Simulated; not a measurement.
Species: H. Configuration: 1s1 (the NIST ground configuration). All-electron calculation, non-relativistic Kohn-Sham, r2SCAN, spin-polarised, spherical densities, point nucleus; open shells are filled with parallel spins first; meta-GGA in the generalised Kohn-Sham scheme. Program: a radial shooting solver on a logarithmic mesh with Libxc functionals.

Radial electron density D(r) = 4 pi r^2 rho(r):

```
   r/bohr * D(r) (the largest magnitude, 0.535, reaches the edge; | marks zero)
  0.07332 | *
  0.07942 | *
  0.08535 |  *
  0.09246 |  *
  0.09936 |  *
   0.1076 |   *
   0.1157 |   *
   0.1253 |    *
   0.1347 |     *
   0.1459 |      *
   0.1568 |       *
   0.1698 |        *
   0.1825 |         *
   0.1977 |          *
   0.2125 |           *
   0.2302 |             *
   0.2473 |               *
   0.2658 |                *
   0.2879 |                   *
   0.3094 |                     *
   0.3352 |                       *
   0.3602 |                         *
   0.3902 |                            *
   0.4194 |                               *
   0.4543 |                                  *
   0.4882 |                                    *
   0.5289 |                                       *
   0.5684 |                                          *
   0.6157 |                                             *
   0.6617 |                                               *
   0.7168 |                                                 *
   0.7703 |                                                   *
   0.8345 |                                                     *
   0.8968 |                                                      *
   0.9714 |                                                      *
    1.044 |                                                      *
    1.131 |                                                     *
    1.215 |                                                    *
    1.306 |                                                  *
    1.415 |                                               *
     1.52 |                                            *
    1.647 |                                        *
     1.77 |                                    *
    1.918 |                               *
    2.061 |                           *
    2.232 |                       *
    2.399 |                   *
    2.599 |               *
    2.793 |           *
    3.025 |        *
    3.251 |      *
    3.522 |    *
    3.785 |  *
      4.1 | *
    4.406 |*
    4.773 |*
     5.13 *
    5.557 *
    5.972 *
```

D(r) has 1 maximum, at r = 0.987 bohr.

Timing: the calculation behind this took 0.03 s of wall time on one thread (processor not recorded).
